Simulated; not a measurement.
Compare A (`C[Si](C)(F)F`) with its isomer B (`CC[SiH](F)F`).

Computed with an electronic-structure code on PBE0-D4/def2-TZVP structures; ΔE is electronic, products minus reactants. CCSD(T)/CBS adds triple-zeta CCSD(T) − MP2 to the extrapolated MP2 energy (def2 sets, frozen cores). Functionals use def2-TZVPP. B3LYP here is the variant with VWN-RPA as its local correlation; programs differ in this. Each species was taken in one conformer, which may not be the lowest.

Problem. Which is lower in electronic energy at CCSD(T)/CBS, and by how much? (Best estimate.)

Solution. Computed: A, by 16.1 kcal/mol.

Problem. Give E(B) − E(A) in kcal/mol with HF/def2-TZVPP, CCSD(T)/def2-SVP, B2PLYP, B3LYP, ωB97M-V, LDA (SPW92), CCSD/def2-TZVPP. (Estimate.)

Solution. The calculation gave: HF/def2-TZVPP 15.1, CCSD(T)/def2-SVP 12.8, B2PLYP 16.1, B3LYP 16.1, ωB97M-V 16.8, LDA (SPW92) 16.7, CCSD/def2-TZVPP 15.8. None reverses the order clearly.

Problem. Does the order hold for the free energy at 298.15 K (harmonic terms from PBE0-D4)? (Estimate.)

Solution. Computed: Yes: G(B) − G(A) = +16.1 kcal/mol, for one conformer each.

Largest T1 diagnostic: 0.011.

Leaving LDA and LC-ωPBE aside and taking each functional with its dispersion term where it has one, the values, not all of them listed here, spread over 1.9 kcal/mol, from ωB97X-V to B97M-V. In def2-TZVPP, CCSD(T) changes the Hartree–Fock value by +0.8 kcal/mol (the triples alone add +0.1 kcal/mol) and MP2 changes it by +1.0 kcal/mol.

Wall-clock times of runs on species here (11 atoms): LC-wPBE/def2-TZVPP single point (2 runs), 2.2 to 2.7 s each; wB97X-V/def2-TZVPP single point (2 runs), 7 to 8 s each; wB97M-V/def2-TZVPP single point (2 runs), 10 to 12 s each; CCSD(T)/def2-TZVPP single point (2 runs), 2.7 to 3.4 min each. They ran on 4 threads of Arm Neoverse V1 or Arm Neoverse V2. The hosts were shared, and the program was a development build.
